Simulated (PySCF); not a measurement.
# Which proton of 2-fluorophenol is most acidic?

Parent: `Oc1ccccc1F` (C6H5FO). Numbering: `[OH:1][c:2]1[cH:3][cH:4][cH:5][cH:6][c:7]1[F:8]` These are map numbers, not IUPAC locants.

Level of theory: ωB97X-D3(BJ)/ma-def2-TZVP single points in PySCF, grid level 2; every species was optimised with PBE0-D3(BJ)/ma-def2-SVP. The prefix ma- adds one diffuse s and one diffuse p function on all atoms but H. Zero-point and thermal terms (298.15 K, 1 bar) come from unscaled GFN2-xTB harmonic frequencies, with soft modes damped to free rotors in the entropy. These were taken at the GFN2-xTB minima.

| site | product | ΔH(acid) / kJ/mol | ΔG(acid) / kJ/mol | gas share | above best in dichloromethane / kJ/mol |
| --- | --- | --- | --- | --- | --- |
| O1 (phenolic oxygen) | `[O-]c1ccccc1F` | 1448 | 1416 | > 99.9 % | 0.0 |
| C3 (aromatic carbon) | `Oc1[c-]cccc1F` | 1609 | 1576 | < 0.1 % | 164.8 |
| C6 (aromatic carbon) | `Oc1ccc[c-]c1F` | 1634 | 1600 | < 0.1 % | 164.7 |
| C4 (aromatic carbon) | `Oc1c[c-]ccc1F` | 1662 | 1628 | < 0.1 % | 200.5 |
| C5 (aromatic carbon) | `Oc1cc[c-]cc1F` | 1667 | 1633 | < 0.1 % | 201.0 |

ΔH and ΔG refer to AH → A⁻ + H⁺ in the gas phase. Shares are Boltzmann weights among the listed products; an error of 10 kJ/mol changes a ratio about 56-fold. Sites whose products fell apart, merged with another or lost in a GFN2-xTB screen aren't listed. Values in solvent are IEF-PCM free energies relative to the most favourable product.

Of the listed sites O1 (phenolic oxygen) is favoured in the gas phase, 159 kJ/mol ahead of C3 in free energy.

In dichloromethane the product from O1 is solvated 191 kJ/mol more strongly than the parent (electrostatics only).

Measured values (NIST Chemistry WebBook, evaluated or the median of agreeing entries): deprotonation enthalpy (ΔH) 1446 kJ/mol (computed 1448, difference 2); gas-phase acidity (ΔG) 1419 kJ/mol (computed 1416, difference -3). These are compared with the most favourable site that keeps the skeleton.

Note: the order of C4 and C5 is undecided: the gaps lie inside the method's error (some 10 kJ/mol, one structure a species).

Structures, frequencies and single points took 11 min of wall time on 1 thread of Arm Neoverse V2 (shared host), launched as `OMP_NUM_THREADS=1 python redox_run.py task.json out`.

Differences come from unrounded values, so a last digit can differ from that of the printed terms.
